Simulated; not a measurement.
Reactions of `CC[SiH2]O[SiH3]`.

Gas-phase electronic energies from the program, PBE0-D4/def2-TZVP geometries. CCSD(T)/CBS is the MP2 limit (def2-TZVPP, def2-QZVPP) plus CCSD(T) − MP2 in def2-TZVPP, frozen cores. This one scheme is used for every species. Elements past krypton have def2 core potentials. For Sn outer-core shells are correlated without core-valence functions, which leaves a few kJ/mol of doubt a bond. Each species was taken in one conformer, which may not be the lowest.

```csv
reaction,CCSD(T)/CBS(def2) (kJ/mol)
`CC[SiH2]O[SiH3]` + `OBS` → `[SiH3]OBS` + `CC[SiH2]O`,22
`CC[SiH2]O[SiH3]` + `NBO` → `OBN[SiH3]` + `CC[SiH2]O`,60
`CC[SiH2]O[SiH3]` + `CO[SiH](O)F` → `CO[SiH](F)O[SiH3]` + `CC[SiH2]O`,?
`CC[SiH2]O[SiH3]` + `BS` → `[SiH3]O[SiH2]BS` + `CC`,5
`CC[SiH2]O[SiH3]` + `[OH][Sn][F]` → `[F][Sn][O][SiH3]` + `CC[SiH2]O`,?
`CC[SiH2]O[SiH3]` + `N[SiH3]` → `[SiH3]N[SiH2]O[SiH3]` + `CC`,-83
`CC[SiH2]O[SiH3]` + `[SiH3]S[SiH2]S` → `[SiH3]S[SiH2]S[SiH3]` + `CC[SiH2]O`,36
`CC[SiH2]O[SiH3]` + `C=[C]([AlH2])S` → `C=[C]([AlH2])SC` + `C[SiH2]O[SiH3]`,-4
`CC[SiH2]O[SiH3]` + `[CH3][SnH]([OH])[F]` → `CC[O][SnH]([CH3])[F]` + `[SiH3]O[SiH3]`,82
`CC[SiH2]O[SiH3]` + H₂O → `CC[SiH2]O` + `O[SiH3]`,?
```

Q: Fill in the missing values. (An estimate is asked.)

A: the program gave: `CC[SiH2]O[SiH3]` + `CO[SiH](O)F` → `CO[SiH](F)O[SiH3]` + `CC[SiH2]O`: +2.0 kJ/mol; `CC[SiH2]O[SiH3]` + `[OH][Sn][F]` → `[F][Sn][O][SiH3]` + `CC[SiH2]O`: -5.7 kJ/mol; `CC[SiH2]O[SiH3]` + H₂O → `CC[SiH2]O` + `O[SiH3]`: +24.7 kJ/mol.

Largest T1 diagnostic: 0.018, for `[OH][Sn][F]`.

Wall times of runs on species here (3 to 15 atoms): PBE0-D4/def2-TZVPP single point (25 runs), 0.2 to 9 s each on 2 to 4 threads, plus one NVIDIA H100 GPU for 5 of the runs; PBE0-D4/def2-TZVP vibrational analysis (18 runs), 0.8 s to 6.1 min each on 2 to 4 threads. They ran on various AMD EPYC, Arm Neoverse and Intel Xeon processors (where recorded). Some hosts and some GPUs were shared with other jobs. The program was a development build.
